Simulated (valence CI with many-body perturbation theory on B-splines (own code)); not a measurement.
# E1 transitions of Hs VI

Computed by valence CI with perturbative core correlation (CI+MBPT): three valence electrons over a frozen Dirac-Fock core [Rn] 5f14, a basis of 7 s, 7 p, 8 d, 6 f, 4 g, 1 h functions for each j, with the one-electron correlation potential Σ1 (screened to all orders), the two-electron term Σ2, the three-electron term Σ3, Breit, model QED; selected single and double excitations, second order for the rest, scaled by the run's own slope (own B-spline code, finite nucleus).

No measured levels were compared; by estimate terms of the open shell hold to 2 to 4 % of their energy, and close levels can change places; different configurations can be misplaced against each other by 1,000 to 8,000 cm⁻¹. The list stops below the first excitations out of the core.

Lines 301 to 350 of 600 in falling wavelength, among levels below 242160 cm⁻¹, chosen from the strongest by gf and those to the six lowest levels. Wavelengths and rates use the calculated energies, so an error of 2000 cm⁻¹ moves a line at 72.91 nm by 1.5 % and its rate by three times that or more. Electric multipoles are in the length gauge, E1 and E2 with the static RPA response of the core. Weak lines are less certain than strong ones. Lines between different terms over intervals too small for the method are left out, as are lines whose strength nearly cancels. Where a level lies close to another of its J and parity, the split of strength between their lines is uncertain. The highest levels of a list are the least certain.

Levels are named by their leading jj configuration (3d3/2^4 stands for four electrons in 3d with j = 3/2), which in mixed levels can hold well under half, so a name can repeat and another be missing. Letters in brackets count levels of one name in rising energy.

```
λ vac (nm)                          Upper                       Lower   A (s⁻¹)  log gf  Branch %
     72.91  (6d3/2 6d5/2 7p3/2) J=1/2 [a]          (6d3/2^2 7s) J=1/2  4.04e+08   -1.19       4.6
     72.81  (6d3/2 6d5/2 7p1/2) J=7/2 [b]   (6d3/2^2 6d5/2) J=5/2 [a]  2.49e+07   -1.80       0.6
     72.69          (6d3/2^2 7p3/2) J=5/2   (6d3/2^2 6d5/2) J=5/2 [b]  4.46e+08   -0.67       5.6
     72.64         (6d3/2 7s 7p1/2) J=5/2          (6d3/2^2 7s) J=3/2  3.72e+08   -0.75       6.7
     72.51         (6d5/2 7s 7p1/2) J=3/2  (6d3/2 6d5/2 7s) J=3/2 [a]  5.96e+08   -0.73       8.1
     72.49          (6d3/2^2 7p3/2) J=7/2   (6d3/2^2 6d5/2) J=5/2 [b]  2.52e+08   -0.80       2.6
     72.35  (6d3/2 6d5/2 7p3/2) J=7/2 [a]   (6d3/2 6d5/2^2) J=5/2 [b]  4.88e+08   -0.51       6.6
     72.25  (6d3/2 6d5/2 7p1/2) J=3/2 [b]   (6d3/2^2 6d5/2) J=5/2 [a]  9.11e+08   -0.55      22.6
     72.22      (6d5/2^2 7p3/2) J=7/2 [a]             (6d5/2^3) J=5/2  4.24e+08   -0.58       4.5
     72.19         (6d3/2 7s 7p1/2) J=1/2          (6d3/2^2 7s) J=3/2  5.65e+09   -0.05      53.6
     72.05      (6d5/2^2 7p3/2) J=5/2 [a]             (6d5/2^3) J=5/2  4.88e+08   -0.64       7.1
     72.03  (6d3/2 6d5/2 7p3/2) J=5/2 [e]  (6d3/2 6d5/2 7s) J=3/2 [a]  9.04e+08   -0.37      10.4
     72.02      (6d5/2^2 7p3/2) J=5/2 [a]  (6d3/2 6d5/2 7s) J=7/2 [b]  2.07e+08   -1.01       3.0
     71.96  (6d3/2 6d5/2 7p3/2) J=9/2 [a]   (6d3/2 6d5/2^2) J=7/2 [b]  3.23e+08   -0.60       4.5
     71.85         (6d3/2 7s 7p3/2) J=7/2          (6d5/2^2 7s) J=9/2  1.94e+08   -0.92       2.8
     71.83  (6d3/2 6d5/2 7p3/2) J=7/2 [a]   (6d3/2 6d5/2^2) J=7/2 [b]  3.01e+08   -0.73       4.1
     71.68  (6d3/2 6d5/2 7p3/2) J=5/2 [a]   (6d3/2 6d5/2^2) J=5/2 [b]  1.60e+09   -0.13      17.1
     71.60         (6d5/2 7s 7p1/2) J=3/2  (6d3/2 6d5/2 7s) J=5/2 [a]  6.95e+08   -0.67       9.4
     71.48      (6d5/2^2 7p3/2) J=7/2 [b]             (6d5/2^3) J=5/2  1.06e+09   -0.19      13.2
     71.46      (6d5/2^2 7p3/2) J=7/2 [b]  (6d3/2 6d5/2 7s) J=7/2 [b]  1.78e+08   -0.96       2.2
     71.40      (6d5/2^2 7p3/2) J=5/2 [a]  (6d3/2 6d5/2 7s) J=3/2 [b]  2.28e+08   -0.98       3.3
     71.38     (6d3/2 6d5/2 7p3/2) J=11/2             (6d5/2^3) J=9/2  6.17e+08   -0.25      10.6
     71.18  (6d3/2 6d5/2 7p3/2) J=3/2 [a]   (6d3/2 6d5/2^2) J=5/2 [b]  6.22e+08   -0.72       7.5
     71.18         (6d3/2 7s 7p1/2) J=5/2   (6d3/2 6d5/2^2) J=7/2 [a]  2.42e+08   -0.96       4.3
     71.16  (6d3/2 6d5/2 7p1/2) J=5/2 [a]             (6d3/2^3) J=3/2  2.10e+07   -2.02       0.7
     70.93  (6d3/2 6d5/2 7p3/2) J=5/2 [c]  (6d3/2 6d5/2 7s) J=7/2 [a]  1.75e+08   -1.10       2.5
     70.67  (6d3/2 6d5/2 7p3/2) J=7/2 [c]  (6d3/2 6d5/2 7s) J=7/2 [a]  1.78e+09    0.03      16.2
     70.60  (6d3/2 6d5/2 7p3/2) J=9/2 [b]             (6d5/2^3) J=9/2  1.72e+08   -0.89       1.4
     70.57  (6d3/2 6d5/2 7p3/2) J=5/2 [d]  (6d3/2 6d5/2 7s) J=7/2 [a]  8.58e+08   -0.42      12.9
     70.51         (6d3/2 7s 7p1/2) J=5/2   (6d3/2^2 6d5/2) J=5/2 [b]  4.77e+08   -0.67       8.6
     70.42         (6d3/2 7s 7p3/2) J=5/2             (6d5/2^3) J=5/2  4.97e+08   -0.65       6.9
     70.39         (6d3/2 7s 7p3/2) J=5/2  (6d3/2 6d5/2 7s) J=7/2 [b]  2.50e+08   -0.95       3.5
     70.32         (6d5/2 7s 7p1/2) J=5/2   (6d3/2 6d5/2^2) J=5/2 [a]  4.57e+08   -0.69      13.8
     70.21      (6d5/2^2 7p3/2) J=3/2 [a]             (6d5/2^3) J=5/2  1.34e+09   -0.40      18.2
     70.00  (6d3/2 6d5/2 7p3/2) J=5/2 [b]             (6d5/2^3) J=3/2  3.45e+08   -0.82       3.9
     69.98          (6d5/2^2 7p3/2) J=1/2  (6d3/2 6d5/2 7s) J=3/2 [b]  1.31e+09   -0.72      10.9
     69.84     (6d3/2 7s 7p1/2) J=3/2 [b]   (6d3/2^2 6d5/2) J=5/2 [b]  9.94e+08   -0.54      19.5
     69.80         (6d3/2 7s 7p3/2) J=5/2  (6d3/2 6d5/2 7s) J=3/2 [b]  2.58e+08   -0.95       3.6
     69.75  (6d3/2 6d5/2 7p3/2) J=7/2 [c]             (6d5/2^3) J=9/2  1.04e+09   -0.22       9.5
     69.65     (6d3/2 7s 7p1/2) J=3/2 [a]       (6d3/2^2 6d5/2) J=1/2  4.01e+06   -2.93       0.2
     69.63  (6d3/2 6d5/2 7p3/2) J=9/2 [a]      (6d3/2 6d5/2^2) J=11/2  7.10e+08   -0.29       9.9
     69.38         (6d5/2 7s 7p1/2) J=7/2   (6d3/2 6d5/2^2) J=5/2 [b]  4.79e+08   -0.56       9.5
     69.22          (6d5/2^2 7p3/2) J=9/2      (6d3/2 6d5/2 7s) J=9/2  1.19e+09   -0.07      13.2
     69.16  (6d3/2 6d5/2 7p3/2) J=7/2 [b]   (6d3/2 6d5/2^2) J=7/2 [b]  1.12e+08   -1.19       1.1
     69.09     (6d3/2 7s 7p3/2) J=3/2 [a]             (6d5/2^3) J=5/2  4.85e+08   -0.86       6.2
     69.03      (6d3/2^2 7p3/2) J=3/2 [b]   (6d3/2 6d5/2^2) J=3/2 [a]  6.50e+08   -0.73       6.5
     69.01          (6d5/2^2 7p1/2) J=1/2   (6d3/2 6d5/2^2) J=3/2 [a]  1.96e+09   -0.55      35.1
     68.90         (6d5/2 7s 7p1/2) J=7/2   (6d3/2 6d5/2^2) J=7/2 [b]  1.42e+09   -0.09      28.1
     68.71  (6d3/2 6d5/2 7p3/2) J=5/2 [d]             (6d5/2^3) J=3/2  1.03e+09   -0.36      15.5
     68.52      (6d3/2^2 7p3/2) J=3/2 [b]          (6d3/2^2 7s) J=5/2  1.20e+09   -0.47      11.9
```

Time and hardware: the run behind this took 1.7 min on one thread of Intel Xeon at 2.3 GHz. The host was shared with other jobs.
